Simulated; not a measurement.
`[SiH3][O][Mg][N]([SiH3])[SiH3]` + `BCCl` → `BC([SiH3])Cl` + `[OH][Mg][N]([SiH3])[SiH3]`  (formal exchange of groups at the Si–O bond)

Computed with an electronic-structure code on PBE0-D4/def2-TZVP structures; ΔE is electronic, products minus reactants. CCSD(T)/CBS adds triple-zeta CCSD(T) − MP2 to the extrapolated MP2 energy (def2 sets, frozen cores). DFT in def2-TZVPP. B3LYP here is the variant with VWN-RPA as its local correlation; programs differ in this. HSE06 is defined as in plane-wave codes. For Mg outer-core shells are correlated without core-valence functions, which leaves a few kJ/mol of doubt a bond. Each species was taken in one conformer, which may not be the lowest.

```json
{"level": "LDA (SPW92)", "ΔE (kJ/mol)": "91.1", "difference from CCSD(T)/CBS": "-25.0"}
{"level": "B3LYP-D4", "ΔE (kJ/mol)": "113.6", "difference from CCSD(T)/CBS": "-2.5"}
{"level": "r2SCANh-D4", "ΔE (kJ/mol)": "111.4", "difference from CCSD(T)/CBS": "-4.7"}
{"level": "HSE06-D4", "ΔE (kJ/mol)": "104.0", "difference from CCSD(T)/CBS": "-12.1"}
{"level": "CAM-B3LYP-D4", "ΔE (kJ/mol)": "118.3", "difference from CCSD(T)/CBS": "2.2"}
{"level": "B2PLYP", "ΔE (kJ/mol)": "119.0", "difference from CCSD(T)/CBS": "2.9"}
{"level": "PBE", "ΔE (kJ/mol)": "99.7", "difference from CCSD(T)/CBS": "-16.4"}
{"level": "r2SCAN", "ΔE (kJ/mol)": "110.6", "difference from CCSD(T)/CBS": "-5.5"}
{"level": "r2SCANh", "ΔE (kJ/mol)": "112.1", "difference from CCSD(T)/CBS": "-4.0"}
{"level": "HF/def2-SVP", "ΔE (kJ/mol)": "137.7", "difference from CCSD(T)/CBS": "21.6"}
{"level": "HF/def2-TZVPP", "ΔE (kJ/mol)": "146.5", "difference from CCSD(T)/CBS": "30.4"}
{"level": "CCSD(T)/def2-TZVPP", "ΔE (kJ/mol)": "114.5", "difference from CCSD(T)/CBS": "-1.6"}
{"level": "HF/def2-QZVPP", "ΔE (kJ/mol)": "149.0", "difference from CCSD(T)/CBS": "32.9"}
{"level": "HF/CBS(def2)", "ΔE (kJ/mol)": "149.3", "difference from CCSD(T)/CBS": "33.2"}
{"level": "MP2/CBS(def2)", "ΔE (kJ/mol)": "114.2", "difference from CCSD(T)/CBS": "-1.9"}
{"level": "CCSD/CBS(def2)", "ΔE (kJ/mol)": "121.0", "difference from CCSD(T)/CBS": "4.9"}
{"level": "CCSD(T)/CBS", "ΔE (kJ/mol)": "116.1", "difference from CCSD(T)/CBS": "0"}
```

Largest T1 diagnostic among the species: 0.011.

Leaving LDA and LC-ωPBE aside and taking each functional with its dispersion term where it has one, the values, not all of them listed here, spread over 28.3 kJ/mol, from revPBE-D4 to BHLYP-D4. LDA lies −8.6 kJ/mol from PBE without D4. From r2SCAN to r2SCAN0 (25 % exact exchange), in def2-TZVPP and without D4, ΔE moves by +3.7 kJ/mol. The D4 term adds −6.6 kJ/mol with B3LYP and −3.4 kJ/mol with PBE0; it sums over pairs of atoms, weighted by their polarisabilities, and B3LYP, whose exchange is more repulsive, gets the larger term.

CCSD(T)/CBS has its own doubt, a few kJ/mol and more with outer-core shells, so smaller differences from it don't rank the levels.

Wall times of runs on species here (7 to 15 atoms): revPBE-D4/def2-TZVPP single point (4 runs), 1.4 to 4.8 s each on 2 to 4 threads, plus one NVIDIA H100 GPU for one of the runs; LC-wPBE/def2-TZVPP single point (4 runs), 1.9 to 6.5 s each on 2 to 4 threads, plus one NVIDIA H100 GPU for one of the runs; CCSD(T)/def2-SVP single point (4 runs), 1 to 6 s each on 2 to 4 threads, plus one NVIDIA H100 GPU for one of the runs; PBE0-D4/def2-TZVP vibrational analysis (4 runs), 53 s to 4.4 min each on 2 to 4 threads, plus one NVIDIA H100 GPU for one of the runs. They ran on various Arm Neoverse and Intel Xeon processors (where recorded). Some hosts and some GPUs were shared, so the times are rough. The program was a development build.
